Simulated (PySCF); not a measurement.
C7H7 (doublet state).
SMILES with atom numbers: `[CH:1]#[C:2]/[CH:3]=[C:4](/[CH3:5])[C:6]=[CH2:7]` (hydrogens: H8 on C1; H9 on C3; H10, H11, H12 on C5; H13, H14 on C7)

Structure used (GFN2-xTB), in Å, numbered top down from 1:
```xyz
14
C7H7 angstrom
C      2.9136   -0.5318   -0.5959
C      1.7901   -0.8441   -0.2723
C      0.5143   -1.2101    0.1046
C     -0.4919   -0.2864    0.4449
C     -1.8413   -0.8223    0.8560
C     -0.2950    1.0328    0.4171
C     -0.1294    2.3108    0.3957
H      3.8877   -0.2667   -0.8791
H      0.2843   -2.2653    0.1426
H     -1.7369   -1.4767    1.7205
H     -2.5157   -0.0092    1.1121
H     -2.2808   -1.3980    0.0420
H      0.2258    2.8615    1.2564
H     -0.3254    2.9050   -0.4868
```

Method: UKS B3LYP, pcH-1 on C H, non-relativistic, mean-field spin-orbit, GIAO in PySCF. Isolated species at its GFN2-xTB geometry, gas phase. A GFN2-xTB geometry isn't a minimum of the functional, and hyperfine couplings can be far from their values at a DFT geometry. Stability of the SCF solution: not tested. ⟨S²⟩ is 0.779 where a pure state has 0.75.

(1) Give the principal g shifts and their parts.

(2) At 9.397 GHz, how far is the centre of the isotropic spectrum from where a free electron (g = 2.002319) resonates?

(3) What effective moment and Curie constant follow for a powder?

(4) How much does each term add to the isotropic shift?

(5) In a frozen sample, at which fields do the three g values resonate at 9.5, 34, 94 and 263 GHz (hyperfine left aside), and which band first spreads them over more than twice a line width of 0.3 mT?

Results:

(1) 
```json
{"Δg (ppm)": "relativistic mass correction", "1": "-141", "2": "-141", "3": "-141"}
{"Δg (ppm)": "gauge correction", "1": "-2", "2": "32", "3": "31"}
{"Δg (ppm)": "orbital Zeeman/spin–orbit", "1": "0", "2": "128", "3": "746"}
{"Δg (ppm)": "total", "1": "-143", "2": "20", "3": "637"}
```

So g = 2.00218, 2.00234, 2.00296 and g_iso = 2.00249; the tensor is rhombic: the two nearest values differ by 21 % of g3 − g1. Axes: g2 points within 12° of the C6–C7 bond and g3 points within 11° of the C1–H8 bond.

(2) B = hν/(g μB) with μB/h = 13.99624 MHz/mT gives 335.31 mT for the free electron and 335.28 mT at g_iso, 0.03 mT lower.

(3) With the mean of g² = 4.0100 and S(S+1) = 0.75: μ_eff = √(⟨g²⟩S(S+1)) = 1.734 μB and χT = 0.12505·⟨g²⟩·S(S+1) = 0.376 cm³ K/mol (cgs; spin-Hamiltonian part alone).

(4) The orbital-Zeeman/spin–orbit term 291, the mass correction -141 and the gauge correction 21 ppm, for a total of 171 ppm. The orbital-Zeeman/spin–orbit term is the largest in size. The mass correction is the same along every axis, so the anisotropy comes from the other two: their spans along these axes are 34 (gauge) and 746 ppm (orbital Zeeman/spin–orbit).

(5) 
```
band    GHz  B(g3) mT  B(g2) mT  B(g1) mT  spread mT
   X    9.5    338.88    338.98    339.01       0.13
   Q   34.0   1212.82   1213.19   1213.29       0.47
   W   94.0   3353.09   3354.12   3354.39       1.30
   J  263.0   9381.51   9384.40   9385.16       3.65
```

The spread grows in proportion to the frequency. W band is the first where it exceeds 0.6 mT.

Largest spin populations (Mulliken): C3 (+0.62), C6 (+0.46), C1 (+0.37) and C4 (-0.21). Three atoms exceed +0.15. The angles at C3 add up to 360.0°, so it is planar; its axial dipolar tensor and the negative coupling of its proton fit spin in a p orbital normal to that plane.

The HOMO–LUMO gaps are 5.37 eV among the α and 4.44 eV among the β orbitals.

The run took 26 s wall (grids of density and orbitals included) on one thread of an AMD EPYC 9R45, no GPU, shared host with 96 logical CPUs at a one-minute load of 64, and the process peaked at 0.88 GiB of memory.

The SMILES draws the unpaired electron on C6; the largest computed Mulliken spin population is on C3 (0.62 against 0.46).
